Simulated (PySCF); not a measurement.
A structure optimised at PBE0-D3(BJ)/def2-SVP (Å):
```
atom  x, y, z in Å
C1    -2.8958    0.6112   -0.7786
C2    -2.1773   -0.0889    0.3720
C3    -0.7250   -0.3537    0.0727
C4    -0.3447   -1.5292   -0.6093
C5     0.9748   -1.7931   -0.9483
C6     1.9439   -0.8518   -0.5953
S7     3.6595   -0.8721   -0.8590
C8     3.7540    0.6760   -0.0508
N9     2.6479    1.1742    0.3790
C10    1.5932    0.3365    0.0886
C11    0.2518    0.5743    0.4168
H12   -2.8509    0.0080   -1.6986
H13   -3.9558    0.7868   -0.5390
H14   -2.4304    1.5838   -1.0001
H15   -2.2555    0.5235    1.2843
H16   -2.6826   -1.0426    0.5952
H17   -1.1160   -2.2574   -0.8744
H18    1.2431   -2.7130   -1.4712
H19    4.7263    1.1629    0.0627
H20   -0.0027    1.4948    0.9469
```

Charge 0, singlet.

(1) Read off the bonds between heavy atoms and their formal orders.

(2) Give the structure as a SMILES string.

(3) Name the point group.

(4) Which rings does it hold (smallest set)?

(5) Describe the place of each heavy atom.

(6) What is the arrangement about C3?

(7) What is the arrangement about C4?

Results:

(1) C1–C2 1.53 Å (single); C2–C3 1.51 Å (single); C3–C4 1.41 Å (aromatic); C4–C5 1.39 Å (aromatic); C5–C6 1.40 Å (aromatic); C6–S7 1.74 Å (aromatic); S7–C8 1.75 Å (aromatic); C8–N9 1.29 Å (aromatic); N9–C10 1.38 Å (aromatic); C10–C11 1.40 Å (aromatic); C3–C11 1.39 Å (aromatic); C6–C10 1.42 Å (aromatic). Bonds to hydrogen (Å): C1–H12 1.10; C1–H13 1.10; C1–H14 1.10; C2–H15 1.10; C2–H16 1.10; C4–H17 1.09; C5–H18 1.09; C8–H19 1.09; C11–H20 1.09. The orders are those of one drawing; other resonance forms can be drawn.

(2) `CCc1ccc2scnc2c1`, C9H9NS. Among its features: benzene ring, pyridine-type ring nitrogen and aromatic ring with sulfur.

(3) C1 (no symmetry element, even within 0.4 Å).

(4) C6–S7–C8–N9–C10 (5 members, 0.00 Å rms from planarity); C3–C4–C5–C6–C10–C11 (6 members, 0.00 Å rms from planarity).

(5) C1: methyl carbon; C2: benzylic-type carbon; C3: substituted aromatic carbon; C4: aromatic CH carbon; C5: aromatic CH carbon; C6: ring-fusion aromatic carbon; S7: thiophene-type sulfur; C8: aromatic CH next to a ring nitrogen; N9: pyridine-type nitrogen; C10: ring-fusion aromatic carbon; C11: aromatic CH carbon.

(6) It has 3 neighbours (C2, C4, C11) and is planar (angles 120.7°, 120.2° and 119.1°, sum 360.0°, 0.02 Å off the plane of its three neighbours).

(7) It has 3 neighbours (C3, C5, H17) and is planar (angles 122.2°, 119.0° and 118.8°, sum 360.0°, 0.00 Å off the plane of its three neighbours).

The numbers are calculated, not measured.

The PBE0-D3(BJ)/def2-SVP geometry optimisation behind this (20 atoms in its input) needed 2.4 min of wall time on one thread (processor not recorded).
